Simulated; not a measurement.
Computed with an electronic-structure code on PBE0-D4/def2-TZVP structures; ΔE is electronic, products minus reactants. CCSD(T)/CBS is the MP2 limit (def2-TZVPP, def2-QZVPP) plus CCSD(T) − MP2 in def2-TZVPP, frozen cores. Functionals use def2-TZVPP. B3LYP here is the variant with VWN-RPA as its local correlation; programs differ in this. Scalar relativity is left out up to krypton. Each species was taken in one conformer, which may not be the lowest.

Reaction (redistribution): `CC[CH2][AlH][F]` + `F[CH]([SiH3])[ZnH]` → `[F][AlH][CH](F)[SiH3]` + `CC[CH2][ZnH]`

| level | ΔE (kJ/mol) | difference from CCSD(T)/CBS |
| --- | --- | --- |
| PBE-D4 | 6.0 | -0.5 |
| r2SCAN-D4 | 6.7 | 0.2 |
| PBE0-D4 | 7.0 | 0.5 |
| B3LYP-D4 | 6.0 | -0.5 |
| ωB97X-V | 7.1 | 0.6 |
| ωB97M-V | 6.9 | 0.4 |
| B2PLYP | 6.9 | 0.4 |
| PBE | 7.4 | 0.9 |
| PBE0 | 8.2 | 1.7 |
| B3LYP | 8.2 | 1.7 |
| CCSD(T)/def2-TZVPP | 5.6 | -0.9 |
| HF/def2-QZVPP | 11.4 | 4.9 |
| MP2/def2-QZVPP | 4.9 | -1.6 |
| SCS-MP2/def2-QZVPP | 5.9 | -0.6 |
| HF/CBS(def2) | 11.5 | 5.0 |
| CCSD/CBS(def2) | 7.3 | 0.8 |
| CCSD(T)/CBS | 6.5 | 0 |

Largest T1 diagnostic among the species: 0.015.

In def2-TZVPP, CCSD(T) changes the Hartree–Fock value by −5.7 kJ/mol (the triples alone add −0.8 kJ/mol) and MP2 by −6.9 kJ/mol.

Wall-clock times of runs on species here (9 to 13 atoms): PBE-D4/def2-TZVPP single point (4 runs), 1.9 to 3.1 s each; CCSD(T)/def2-TZVPP single point (2 runs), 2.2 to 3.6 min each. They ran on 4 threads of Arm Neoverse V1 or Arm Neoverse V2. The hosts were shared, so the times are rough. The program was a development build.
